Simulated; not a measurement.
One composition, many first guesses: [HfF5]−. Multiplicity 1 throughout.

Level of theory: PBE0/def2-TZVPD with def2 ECPs, restricted as run.

```csv
,start,first stationary point,final structure,point group,ΔE (kcal/mol)
A,trigonal bipyramidal,minimum,"same bonds, trigonal bipyramidal",D3h,0.0
B,pentagonal planar,saddle of order 2 (D5h; pentagonal planar; against the end: F–Hf 2.01 against 1.95/1.98 Å; sorted bond angles differing by up to 54°),"same bonds, trigonal bipyramidal",D3h,0.0
C,square pyramidal,first-order saddle (C4v; square pyramidal; against the end: sorted bond angles differing by up to 30°),"same bonds, trigonal bipyramidal",D3h,0.0
```

A symmetric start tends to keep its symmetry and may stop on a saddle point; such points were followed down their imaginary modes. ΔE is the electronic energy of the final structure above the lowest one found. Bonds are judged by distance (1.2 times the sum of covalent radii, 1.32 for bridging hydrogen, 1.5 where pieces are held stiffly; atoms across a flat four-ring of two O, N, S or halogen bridges, and doubly bridged s-block atoms, are not joined). These are local relaxations, not a global search.
Spin–orbit coupling is left out, which matters for heavy atoms.
